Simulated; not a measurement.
PBE against B3LYP (VWN5) for Ga2H4O2 (SMILES [OH][GaH][O][GaH2]), multiplicity 1. Each level is taken at its own relaxed geometries (where no basis is named, def2-TZVP; DFT functionals carry a dispersion term only where D3 is named).

The structure compared is the lowest at B3LYP (VWN5) among those that both levels reach and that pass the checks made (modes over 15 cm⁻¹, clear bonding, no singlet with degenerate open orbitals and, where defined, T1 under 0.022 for singlets or 0.03 for open shells and <S²> within 0.1 of the pure value). Its geometry at B3LYP (VWN5):

```xyz
8

O     -2.6670    -0.0458     0.7011
Ga    -1.1060    -0.7088     0.1204
O      0.2157     0.4933     0.0651
Ga     1.9474     0.5102    -0.3946
H     -2.6141     0.8914     0.9187
H     -0.9984    -2.2022    -0.2771
H      2.5755    -0.8354    -0.8985
H      2.6469     1.8973    -0.2350
```
Charge 0, spin multiplicity 1.

```tsv
quantity	PBE	B3LYP (VWN5)	PBE − B3LYP (VWN5)
lost O–H; formed O–H (bonds: 3 Ga–H, 3 Ga–O, 1 H–O) (Cs) above [OH][GaH][O][GaH2] (Cs) (kcal/mol)	37.5	42.2	-4.7
mean Ga–H bond (Å)	1.567	1.560	+0.007
mean O–Ga bond (Å)	1.804	1.791	+0.013
mean O–H bond (Å)	0.973	0.964	+0.009
highest mode (cm⁻¹)	3718	3824	-106
harmonic zero-point energy (kcal/mol)	22.81	23.40	-0.59
```

Energy differences are electronic, without zero-point terms. The ab initio and DFT runs are restricted. Only some starts were tried; other isomers or loose complexes may lie lower. Modes are matched by rank, not by symmetry. 

B3LYP (VWN5) is itself an approximate functional, so these are differences between two approximations. Differences are taken before rounding.
Bonds are judged by distance (1.2 times the sum of covalent radii, 1.32 for bridging hydrogen, 1.5 where pieces are held stiffly; atoms across a flat four-ring of two O, N, S or halogen bridges, and doubly bridged s-block atoms, are not joined).
